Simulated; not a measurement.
All-electron atom: Zn3+ in [Ne] 3s2 3p5 3d9 4s1 (not the ground configuration).

Calculated with a radial shooting solver on a logarithmic mesh with Libxc functionals: Dirac Kohn-Sham, LDA (Slater exchange, VWN5 correlation), spin-unpolarised, spherical densities, finite nucleus; open shells are shared between the two j in proportion to 2j + 1; Fermi nuclear charge, rms radius 3.9283 fm.

Energy parts (eV):
| part | energy |
|---|---|
| total | -48638.167 |
| kinetic | 49524.858 |
| electron-nucleus | -116052.049 |
| Hartree | 19712.304 |
| exchange-correlation | -1823.280 |

Orbitals (lengths in bohr, moments of r in powers of bohr; r(90%) holds 90 % of the orbital's charge):
orbital,occ.,eigenvalue (eV),<1/r>,<r>,<r^4>,r(90%)
1s1/2,2,-9562.830,30.18,0.05038,0.00002997,0.0900
2s1/2,2,-1210.995,6.611,0.2263,0.006358,0.351
2p1/2,2,-1074.712,6.577,0.1960,0.004517,0.321
2p3/2,4,-1050.850,6.420,0.1994,0.004785,0.326
3s1/2,2,-180.6850,2.122,0.6732,0.4392,1.01
3p1/2,1.66667,-137.0907,2.002,0.6912,0.5445,1.06
3p3/2,3.33333,-133.8865,1.965,0.7011,0.5759,1.08
3d3/2,3.6,-60.4700,1.664,0.7779,1.320,1.31
3d5/2,5.4,-60.0422,1.654,0.7821,1.348,1.31
4s1/2,1,-38.9395,0.6861,1.929,26.56,2.81
4p1/2,0,-29.6246,0.5954,2.199,46.05,3.23
4p3/2,0,-29.2940,0.5886,2.221,47.84,3.26
5s1/2,0,-15.5609,0.3234,4.147,522.4,5.89

The highest occupied level is 4s1/2 at -38.940 eV. The density falls to 0.001 e/bohr^3 at r = 3.12 bohr.

The calculation behind this took 0.13 s of wall time on one thread of Arm Neoverse N1. The host was shared, so the time is rough.
